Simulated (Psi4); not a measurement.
Here is a job for Psi4.
```
memory 2 GB

molecule {
0 1
N     2.17663221   -0.35915346    0.47347264
Ge    0.38462353   -0.18917863    0.38667536
F    -0.12316615   -0.71003425    1.97977286
Br   -0.14893691    2.01116162    0.12615725
Br   -0.75689101   -1.54618158   -1.09972129
H     2.53737885   -1.19873595    0.90353645
H     2.73071562   -0.11746627   -0.33467103
}

set {
  basis def2-svpd
}

energy('cam-b3lyp')
print_variables()
```

Q: What does this run give for the number of basis functions, total energy, dipole moment, nuclear repulsion energy?

A: 
The number of basis functions comes out as 179 and the total energy is -7380.5976 Eh. The dipole moment is 2.77 D. The nuclear repulsion energy is 1071.9925 Eh.

Q: Roughly what does it cost on one core?

A: very roughly 30 core-seconds.
